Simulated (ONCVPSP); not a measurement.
# silver (Ag): ONCV pseudisation with LDA (Perdew-Wang 92), scalar-relativistic reference atom.

ONCVPSP 4.0.1 input, shortened (lines: element, Z, core and valence counts, functional; n l f; lmax; l rc ep ncon nbas qcut; lloc lpopt rc5 dvloc0; l nproj debl; icmod fcfact rcfact), LDA (Perdew-Wang 92), scalar-relativistic:

```
  Ag 47.00    8    2  -001012      upf
    1    0    2.00
    2    0    2.00
    2    1    6.00
    3    0    2.00
    3    1    6.00
    3    2   10.00
    4    0    2.00
    4    1    6.00
    4    2   10.00
    5    0    1.00
    3
    0    2.65    0.00    3    8    2.10
    1    2.50    0.05    4    6    2.70
    2    1.30    0.00    4    7    6.50
    3    2.00    0.07    4    9    6.30
    4    5    1.30    4.00
    0    2    1.50
    1    3    3.40
    2    2    1.80
    3    1    1.10
    1    0.55    0.00
```

All-electron outer shells of the reference configuration (LDA (PZ), scalar-relativistic, ld1.x):

```csv
shell,level (eV),outermost node (bohr),outermost maximum (bohr)
4p,-58.67,0.44,0.87
4d,-7.66,0.43,1.04
5s,-4.72,1.11,2.49
```

**Question.** Does the generator finish with these settings?

**Answer.** Yes, a potential is produced and its reference levels are reproduced.

**Question.** Estimate the cutoffs (Ha) at which the residual kinetic energy of the hardest occupied pseudo-wave falls to 1 and 0.1 mHa per electron.

**Answer.** 84 Ha and 102 Ha.

**Question.** Does the potential have ghost states?

**Answer.** No bound ghost flagged; GHOST(+) flagged for s at 3.1 eV, p at 197.1 eV.

**Question.** Which valence shell sets the plane-wave cutoff?

**Answer.** 4d: 84 Ha for 1 mHa per electron, against 5 Ha for 5s.

Its largest configuration-test error is -15 meV (4d9 5s1). 2 of 4 tests not solved or not reliable.

The ONCVPSP run behind this needed 6 s of wall time on one thread (processor not recorded).
